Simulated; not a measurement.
Reactions of `C#C[BH][ZnH]`.

Program: an electronic-structure code. Geometries: PBE0-D4/def2-TZVP. ΔE: electronic, gas phase. CCSD(T)/CBS is the MP2 limit (def2-TZVPP, def2-QZVPP) plus CCSD(T) − MP2 in def2-TZVPP, frozen cores. This one scheme is used for every species. For Ga outer-core shells are correlated without core-valence functions, which leaves a few kJ/mol of doubt a bond. Scalar relativity is left out up to krypton. Each species was taken in one conformer, which may not be the lowest. Close contacts that the SMILES don't draw, and that count in the energies: Zn···N 2.48 Å in `NC[CH2][ZnH]`.

Q: Order these by ΔE at CCSD(T)/CBS, lowest first. (Best estimate.)
A. `C#C[BH][ZnH]` + `[SH][GaH2]` → `[ZnH][S][GaH2]` + `BC#C`
B. `C#C[BH][ZnH]` + `BS` → `B[S][ZnH]` + `BC#C`
C. `C#C[BH][ZnH]` + `NCF` → `FC[NH][ZnH]` + `BC#C`
D. `C#C[BH][ZnH]` + `C[SiH2]O` → `C[SiH2][O][ZnH]` + `BC#C`
E. `C#C[BH][ZnH]` + `CCN` → `NC[CH2][ZnH]` + `BC#C`

A: A (-1.33 eV), B (-1.17 eV), D (-0.99 eV), C (-0.40 eV), E (-0.06 eV).

Largest T1 diagnostic: 0.017, for `B[S][ZnH]`.

Wall times of runs on species here: PBE0-D4/def2-TZVP vibrational analysis (10 runs), 8 s to 2.6 min each. They ran on 2 to 4 threads of various AMD EPYC, Arm Neoverse and Intel Xeon processors (where recorded), plus one NVIDIA H100 GPU for one of the runs. Some shared hosts and GPUs; development build.
